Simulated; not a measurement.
Calculated with an electronic-structure code (gas phase, PBE0-D4/def2-TZVP geometries, no zero-point term in ΔE). CBS: MP2 limit from def2 TZ/QZ plus the TZ coupled-cluster correction, frozen cores. This one scheme is used for every species. DFT in def2-TZVPP. HSE06 is defined as in plane-wave codes. One conformer a species, not always the lowest.

Consider the formal exchange of groups at the Si–Cl bond: `F[Si](F)(Cl)Cl` + `C=CC(=C)F` → `C=C[Si](F)(F)Cl` + `C=C(F)Cl`.

`F[Si](F)(Cl)Cl`:

Cartesian coordinates in Å:
```
F -0.780 -0.727 -1.217
Si -0.001 -0.077 -0.019
F 0.765 -1.225 0.730
Cl 1.326 1.250 -0.732
Cl -1.310 0.779 1.239
```

`C=CC(=C)F`:

Z-matrix (Å, degrees):
```
C
C 1 1.330
H 1 1.083 2 121.0
H 1 1.083 2 121.3 3 -180.0
C 2 1.448 1 124.2 3 180.0
H 2 1.085 1 120.8 3 0.0
F 5 1.342 2 114.4 1 -0.0
C 5 1.328 2 126.3 1 -180.0
H 8 1.081 5 119.6 2 -0.0
H 8 1.081 5 121.2 2 180.0
```

`C=C[Si](F)(F)Cl`:

Cartesian coordinates in Å:
```
C -1.080 1.102 -0.289
C -0.382 0.344 0.553
Si 0.914 -0.807 -0.029
F 1.055 -0.709 -1.600
F 2.326 -0.452 0.588
Cl 0.518 -2.734 0.459
H -1.852 1.781 0.059
H -0.908 1.075 -1.360
H -0.592 0.400 1.618
```

`C=C(F)Cl`:

```xyz
6

C     0.138    0.642   -0.392
C    -0.059   -0.435    0.341
F     0.429   -0.567    1.565
Cl   -0.951   -1.811   -0.139
H     0.721    1.460    0.010
H    -0.277    0.711   -1.385
```

(1) Is it downhill or uphill in electronic energy at CCSD(T)/CBS, and by how much? (An estimate is asked.)

(2) What do these levels give: HSE06-D4, BHLYP-D4, BLYP, r2SCAN, HSE06, BHLYP, CCSD/def2-SVP, CCSD/def2-TZVPP, CCSD(T)/def2-TZVPP, HF/def2-QZVPP, HF/CBS(def2), CCSD/CBS(def2)? (An estimate is asked.)

Largest T1 diagnostic among the species: 0.012.

Results:

(1) The calculation gave: Uphill: ΔE = +1.48 eV.

(2) The calculation gave: HSE06-D4 1.46, BHLYP-D4 1.52, BLYP 1.40, r2SCAN 1.51, HSE06 1.47, BHLYP 1.53, CCSD/def2-SVP 1.48, CCSD/def2-TZVPP 1.47, CCSD(T)/def2-TZVPP 1.46, HF/def2-QZVPP 1.57, HF/CBS(def2) 1.57, CCSD/CBS(def2) 1.49 eV.

Leaving LDA and LC-ωPBE aside and taking each functional with its dispersion term where it has one, the values, not all of them listed here, spread over 0.17 eV, from revPBE-D4 to B97M-V. LDA lies +0.05 eV from PBE without D4. From BLYP to BHLYP (50 % exact exchange), in def2-TZVPP and without D4, ΔE moves by +0.12 eV.

Wall times of runs on species here (5 to 10 atoms): revPBE-D4/def2-TZVPP single point (4 runs), 1.4 to 2.2 s each on 2 to 4 threads; PBE-D4/def2-TZVPP single point (4 runs), 1.8 to 2.6 s each on 2 to 4 threads; BHLYP-D4/def2-TZVPP single point (4 runs), 1.9 to 4.2 s each on 2 to 4 threads; B97M-V/def2-TZVPP single point (4 runs), 7 to 9.5 s each on 2 to 4 threads; MP2/def2-QZVPP single point (3 runs), 18 to 21 s each on 2 to 4 threads; PBE0-D4/def2-TZVP vibrational analysis (4 runs), 19 s to 2.5 min each on 2 to 4 threads, plus one NVIDIA H100 GPU for one of the runs. They ran on AMD EPYC 7R13 or Arm Neoverse V1 (where recorded). Some hosts and some GPUs were shared, so the times are rough. The program was a development build.
